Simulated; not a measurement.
Values are calculated unless marked as measured or tabulated.
Coulomb parameter of the 5f shell of the protactinium ion Pa2+ in the model configuration [Rn] 5f1.5 6d1.5, as a second difference U = [E(n + 0.5) + E(n - 0.5) - 2 E(n)] / (0.5)^2 with all orbitals relaxed. "Bare": the charge of the atom changes with n. "Screened": the 6d shell takes up the change at fixed total charge, which measures U(5f,5f) + U(6d,6d) - 2 U(5f,6d). Level of theory: scalar-relativistic Kohn-Sham, PBE, spin-unpolarised, spherical densities, finite nucleus; Fermi nuclear charge, rms radius 5.6995 fm (a radial shooting solver on a logarithmic mesh with Libxc functionals).

case              configuration  E - E(n) (eV)
start          [Rn] 5f1.5 6d1.5          0.000
bare +0.5        [Rn] 5f2 6d1.5         -6.879
bare -0.5        [Rn] 5f1 6d1.5          9.854
screened +0.5      [Rn] 5f2 6d1         -0.797
screened -0.5      [Rn] 5f1 6d2          1.285

U(bare) = 11.901 eV, U(screened by 6d) = 1.952 eV, against the Slater integral F0(5f,5f) = 16.659 eV with frozen orbitals.

Timing: 5 timed runs behind this took 0.18 to 0.2 s of wall time each (median 0.18 s), on one thread (processor not recorded).
